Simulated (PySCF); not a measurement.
Mo(C2H2)(CO)5, C₇H₂MoO₅ (singlet state).
Structure used (PBE0-D3(BJ)/def2-SVP), in Å, numbered top down from 1:
```
atom  x, y, z in Å
Mo1   -0.0012   -0.0057   -0.2780
C2     0.0266    0.6181    1.9801
C3    -0.0479   -0.6252    1.9810
H4     0.0865    1.6152    2.3922
H5    -0.1150   -1.6206    2.3960
C6    -0.0073   -0.0055   -2.2801
O7    -0.0119   -0.0075   -3.4273
C8     2.0465   -0.1166   -0.2295
O9     3.1874   -0.1750   -0.2144
C10   -2.0486    0.1066   -0.2340
O11   -3.1895    0.1683   -0.2247
C12    0.1177    2.0337   -0.4095
O13    0.1833    3.1702   -0.5043
C14   -0.1043   -2.0473   -0.4066
O15   -0.1550   -3.1848   -0.4969
```

Level of theory: TDDFT CAM-B3LYP/def2-SVPD, vertical, gas phase, core orbitals frozen in the response, def2 core potentials past Kr in PySCF 2.14.0, density-fitted response routines. Spin–orbit coupling is left out.

Transition dipole moments from the ground state, in atomic units and in the frame of the coordinates above (overall signs are arbitrary), for the states with f of 0.002 or more among the lowest 10:

```json
{"state": "S2", "E (eV)": "3.546", "μx": "0.373", "μy": "-0.022", "μz": "0.005"}
{"state": "S9", "E (eV)": "4.490", "μx": "-0.092", "μy": "0.005", "μz": "0.485"}
{"state": "S10", "E (eV)": "4.492", "μx": "0.543", "μy": "-0.033", "μz": "0.079"}
```

(1) Work out the oscillator strengths.

(2) What angle do the transition dipoles of S2 and S10 make?

(3) What peak molar absorption coefficient would the strongest computed level give as a lone Gaussian band 0.5 eV wide at half height?

Answers

(1) f = (2/3) ΔE |μ|² with ΔE in hartree (27.2114 eV).

```tsv
state	|μ|² (au)	|μ| (D)	f
S2	0.140	0.95	0.012
S9	0.243	1.25	0.027
S10	0.302	1.40	0.033
```

(2) |cos θ| = |μa·μb| / (|μa| |μb|) = 0.99, so θ ≈ 7° (taken between 0 and 90°, since the signs are arbitrary).

(3) ε(max) = 2.175×10⁸ f / FWHM, with the width in cm⁻¹. S10: 2.175×10⁸ × 0.0333 / 4033 ≈ 1800 L mol⁻¹ cm⁻¹.

The vertical ionisation energy (ΔSCF) is 7.79 eV, 3.30 eV above S10.

Time: 20 min (with the writing of density and orbital grids); peak memory 2.0 GiB. Hardware: an AMD EPYC with one thread, no GPU (shared host).
